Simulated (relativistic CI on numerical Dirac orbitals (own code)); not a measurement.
# Forbidden transitions in Pa15+

Method of calculation: Dirac-Coulomb-Breit CI, orbitals from a KLI potential per configuration, a model potential for QED, unscaled Slater integrals (own radial code, finite nucleus).

CI space (outside the closed core [Kr] 4d10): 4f¹⁴5s²5p⁶5d⁸, 4f¹⁴5s²5p⁶5d⁷5f, 4f¹⁴5s²5p⁵5d⁹, 4f¹⁴5s²5p⁶5d⁷6s, 4f¹⁴5s²5p⁶5d⁷6p, 4f¹⁴5s²5p⁶5d⁷5g, 4f¹⁴5s5p⁶5d⁹, 4f¹⁴5s²5p⁵5d⁸5f, 4f¹⁴5s²5p⁶5d⁶5f6s, 4f¹⁴5s²5p⁶5d⁶6s6p, 4f¹⁴5s²5p⁶5d⁷6d, 4f¹⁴5s²5p⁵5d⁸5g, 4f¹⁴5s²5p⁶5d⁷7s, 4f¹⁴5s5p⁶5d⁸5f, 4f¹⁴5s²5p⁵5d⁸6s, 4f¹⁴5s²5p⁶5d⁷6f, 4f¹⁴5s²5p⁶5d⁷7p, 4f¹⁴5s²5p⁶5d⁶5g6p, 4f¹⁴5s²5p⁶5d⁷8p, 4f¹³5s²5p⁶5d⁹, 4f¹⁴5s²5p⁶5d⁶6s², 4f¹⁴5s²5p⁶5d⁵5f6s², 4f¹⁴5s²5p⁶5d⁵6s²6p, 4f¹⁴5s²5p⁶5d⁵5g6s². Double excitations out of closed p, d and f shells are left out; levels of such configurations are missing from the list, as are those of other unlisted configurations, and high levels can miss mixing partners.

```tsv
λ vac (Å)	Lower	Upper	Type	A (s⁻¹)	log gf
135.81	4f¹⁴5s²5p⁶5d⁸ ³F4 [1]	4f¹⁴5s²5p⁶5d⁷6s ³F4 [29]	E2	4.41e+05	-4.96
136.68	4f¹⁴5s²5p⁶5d⁸ ¹D2 [2]	4f¹⁴5s²5p⁶5d⁷6s ¹F3 [31]	E2	2.09e+06	-4.39
137.93	4f¹⁴5s²5p⁶5d⁸ ³F4 [1]	4f¹⁴5s²5p⁶5d⁷6s ³P2 [25]	E2	2.57e+06	-4.44
138.04	4f¹⁴5s²5p⁶5d⁸ ³F4 [1]	4f¹⁴5s²5p⁶5d⁷6s ³H6 [24]	E2	2.05e+06	-4.12
138.75	4f¹⁴5s²5p⁶5d⁸ ¹D2 [2]	4f¹⁴5s²5p⁶5d⁷6s ³F4 [29]	E2	1.54e+06	-4.40
139.47	4f¹⁴5s²5p⁶5d⁸ ³F4 [1]	4f¹⁴5s²5p⁶5d⁷6s ³H4 [22]	E2	6.61e+05	-4.76
140.05	4f¹⁴5s²5p⁶5d⁸ ³F4 [1]	4f¹⁴5s²5p⁶5d⁷6s ⁵P3 [20]	E2	1.41e+06	-4.54
140.76	4f¹⁴5s²5p⁶5d⁸ ³F3 [4]	4f¹⁴5s²5p⁶5d⁷6s ³D3 [34]	E2	1.79e+06	-4.43
140.96	4f¹⁴5s²5p⁶5d⁸ ³F4 [1]	4f¹⁴5s²5p⁶5d⁷6s ³G5 [18]	E2	1.61e+06	-4.28
141.41	4f¹⁴5s²5p⁶5d⁸ ¹D2 [2]	4f¹⁴5s²5p⁶5d⁷6s ³P1 [23]	E2	2.26e+06	-4.69
142.99	4f¹⁴5s²5p⁶5d⁸ ¹D2 [2]	4f¹⁴5s²5p⁶5d⁷6s ⁵P2 [21]	E2	1.50e+06	-4.64
144.09	4f¹⁴5s²5p⁶5d⁸ ³F4 [1]	4f¹⁴5s²5p⁶5d⁷6s ⁵F4 [16]	E2	1.14e+06	-4.50
144.46	4f¹⁴5s²5p⁶5d⁸ ³P2 [5]	4f¹⁴5s²5p⁶5d⁷6s ³D2 [33]	E2	1.18e+06	-4.73
149.52	4f¹⁴5s²5p⁶5d⁸ ³F3 [4]	4f¹⁴5s²5p⁶5d⁷6s ¹H5 [27]	E2	7.52e+05	-4.56
150.47	4f¹⁴5s²5p⁶5d⁸ ³F4 [1]	4f¹⁴5s²5p⁶5d⁷6s ³D3 [14]	E2	1.16e+06	-4.56
151.92	4f¹⁴5s²5p⁶5d⁸ ¹G4 [7]	4f¹⁴5s²5p⁶5d⁷6s ¹F3 [31]	E2	1.21e+06	-4.53
152.02	4f¹⁴5s²5p⁶5d⁸ ³P2 [5]	4f¹⁴5s²5p⁶5d⁷6s ³G3 [28]	E2	1.31e+06	-4.50
152.19	4f¹⁴5s²5p⁶5d⁸ ¹D2 [2]	4f¹⁴5s²5p⁶5d⁷6s ¹D2 [15]	E2	1.30e+06	-4.65
152.26	4f¹⁴5s²5p⁶5d⁸ ³F4 [1]	4f¹⁴5s²5p⁶5d⁷6s ³P2 [12]	E2	1.13e+06	-4.71
152.88	4f¹⁴5s²5p⁶5d⁸ ³F3 [4]	4f¹⁴5s²5p⁶5d⁷6s ³H4 [22]	E2	1.71e+06	-4.27
153.58	4f¹⁴5s²5p⁶5d⁸ ³F3 [4]	4f¹⁴5s²5p⁶5d⁷6s ⁵P3 [20]	E2	1.02e+06	-4.60
154.47	4f¹⁴5s²5p⁶5d⁸ ¹G4 [7]	4f¹⁴5s²5p⁶5d⁷6s ³F4 [29]	E2	1.06e+06	-4.47
154.62	4f¹⁴5s²5p⁶5d⁸ ³P2 [5]	4f¹⁴5s²5p⁶5d⁷6s ³P2 [25]	E2	1.29e+06	-4.64
154.75	4f¹⁴5s²5p⁶5d⁸ ¹D2 [2]	4f¹⁴5s²5p⁶5d⁷6s ³D1 [13]	E2	2.65e+06	-4.55
155.08	4f¹⁴5s²5p⁶5d⁸ ³F4 [1]	4f¹⁴5s²5p⁶5d⁷6s ³F4 [11]	E2	2.68e+06	-4.06
155.59	4f¹⁴5s²5p⁶5d⁸ ¹G4 [7]	4f¹⁴5s²5p⁶5d⁷6s ¹H5 [27]	E2	2.23e+06	-4.05
156.56	4f¹⁴5s²5p⁶5d⁸ ³P2 [5]	4f¹⁴5s²5p⁶5d⁷6s ³H4 [22]	E2	6.72e+05	-4.65
156.90	4f¹⁴5s²5p⁶5d⁸ ³F3 [4]	4f¹⁴5s²5p⁶5d⁷6s ⁵F3 [17]	E2	8.72e+05	-4.65
158.58	4f¹⁴5s²5p⁶5d⁸ ³F4 [1]	4f¹⁴5s²5p⁶5d⁷6s ⁵F5 [10]	E2	4.62e+05	-4.72
158.92	4f¹⁴5s²5p⁶5d⁸ ¹D2 [2]	4f¹⁴5s²5p⁶5d⁷6s ³F4 [11]	E2	7.36e+05	-4.60
```

Terms are leading LS components. Brackets give the number of a level in order of energy, since labels repeat. The list gives strong lines, with weight on those to low levels, among the lowest 400 of 6973 levels, so that lines to higher ones, which can be the strongest, are missing. Levels whose partners in the same complex of configurations lie outside the list can be far off, and so can their lines. Rates are taken at the computed energies, electric ones in the length gauge.

At this charge energies of transitions that change n are usually good to better than 1 %, and those within a shell (Δn = 0) to a few per cent. Terms inside the open d or f shell come out 10 to 20 % too wide with unscaled integrals. Levels and lines within the n = 5 or 6 shells can be off by up to 10 % or somewhat more, and those that change n by about 2 %, since core polarisation is missing.

LS names give the leading component of a level, which can be under half, so a name can repeat, a term be missing and a line seem to break the LS rules.

Cost: the run behind this took 12 s on one thread of Arm Neoverse V1. The host was shared, so the time is rough.
